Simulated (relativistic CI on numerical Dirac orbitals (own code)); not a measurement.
Computed by Dirac-Coulomb-Breit CI, separate exchange-only KLI orbitals for each configuration, a model potential for QED, valence Slater integrals scaled by 0.85, P86 correlation energy added to each configuration (own radial code, finite nucleus).

Configurations in the expansion (outside the closed core [Rn] 5f14 6d10 7s2): 7p⁶, 7p⁵7d, 7p⁵8s, 7p⁵9s, 7p⁵9p, 7p⁵8d, 7p⁵8p, 7p⁵10s, 7p⁵6f, 7p⁵10p, 7p⁵9d, 7p⁵7f, 7p⁵5g, 7p⁵10d. Double excitations out of closed p, d and f shells are left out; levels of such configurations are missing from the list, as are those of other unlisted configurations, and high levels can miss mixing partners.

For a near-neutral ion this model can misplace configurations by up to about 10,000 cm⁻¹ (more where the count of f electrons changes) and terms by 10 to 25 % of their spread. Rates follow the energies as ν³ (E1, M1) or ν⁵ (E2), so they and the lifetimes can be off by large factors. The fine structure of a lone outer electron comes out too small, for d and f at times inverted, and misplaced configurations move strength between like terms.

Outline of the computed level scheme of Og I. Lowest level of each configuration: 7p⁶ ¹S0 at 0.0000 eV; 7p⁵8s ³P°2 at 4.1000 eV; 7p⁵8p ³P1 at 6.0529 eV; 7p⁵7d ³P°0 at 6.6059 eV; 7p⁵9s ¹P°1 at 6.9582 eV; 7p⁵9p ³P1 at 7.4893 eV; 7p⁵8d ³P°0 at 7.6230 eV; 7p⁵6f ³D1 at 7.7648 eV; 7p⁵10s ³P°2 at 7.7940 eV.

Some strong electric-dipole decays among the lowest 43 levels: 7p⁵7d ¹P°1 → 7p⁶ ¹S0 (3.9e+08 s⁻¹); 7p⁵8d ¹P°1 → 7p⁶ ¹S0 (2.8e+08 s⁻¹); 7p⁵8s ¹P°1 → 7p⁶ ¹S0 (1.7e+08 s⁻¹); 7p⁵8p ³D3 → 7p⁵8s ³P°2 (1.1e+08 s⁻¹); 7p⁵9s ¹P°1 → 7p⁶ ¹S0 (9.1e+07 s⁻¹); 7p⁵8p ¹P1 → 7p⁵8s ¹P°1 (9.0e+07 s⁻¹); 7p⁵8p ³P1 → 7p⁵8s ³P°2 (8.8e+07 s⁻¹); 7p⁵7d ³P°1 → 7p⁶ ¹S0 (8.0e+07 s⁻¹).

Rates of lines that live on the mixing of spin multiplicities can be off by large factors.

LS names give the leading component of a level, which can be under half, so a name can repeat, a term be missing and a line seem to break the LS rules.

Cost: the run behind this needed 3 s on one thread of Arm Neoverse V2. The host was shared with other jobs, which can slow a run.
